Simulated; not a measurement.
Reactions of CH$_{3}$Cl$_{3}$Hf, SMILES `[CH3][Hf]([Cl])([Cl])[Cl]`.

Program: an electronic-structure code. Geometries: PBE0-D4/def2-TZVP. ΔE: electronic, gas phase. CCSD(T)/CBS is the MP2 limit (def2-TZVPP, def2-QZVPP) plus CCSD(T) − MP2 in def2-TZVPP, frozen cores. This one scheme is used for every species. DFT in def2-TZVPP. def2 core potentials past Kr. For Br, Hf outer-core shells are correlated without core-valence functions, which leaves a few kJ/mol of doubt a bond. Scalar relativity is left out up to krypton. One conformer a species, not always the lowest.

```csv
reaction,CCSD(T)/CBS(def2) (kJ/mol)
`[CH3][Hf]([Cl])([Cl])[Cl]` + CH₃OH → `C[O][Hf]([Cl])([Cl])[Cl]` + CH₄,?
`[CH3][Hf]([Cl])([Cl])[Cl]` + HBr → `[Cl][Hf]([Cl])([Cl])[Br]` + CH₄,-201
`[CH3][Hf]([Cl])([Cl])[Cl]` + `CCNC` → `CC[N](C)[Hf]([Cl])([Cl])[Cl]` + CH₄,-129
`[CH3][Hf]([Cl])([Cl])[Cl]` + `CC(C)N` → `CC(C)[NH][Hf]([Cl])([Cl])[Cl]` + CH₄,-128
```

Q: Fill in the missing values. (Estimate.)

A: Computed: `[CH3][Hf]([Cl])([Cl])[Cl]` + CH₃OH → `C[O][Hf]([Cl])([Cl])[Cl]` + CH₄: -197.6 kJ/mol.

Largest T1 diagnostic: 0.014, for `C[O][Hf]([Cl])([Cl])[Cl]`.

Wall-clock times of runs on species here: PBE0-D4/def2-TZVP vibrational analysis (9 runs), 1.7 s to 4.1 min each. They ran on 2 to 5 threads of various AMD EPYC and Arm Neoverse processors (where recorded), plus one NVIDIA H100 GPU for 2 of the runs. Some shared hosts and GPUs; development build.
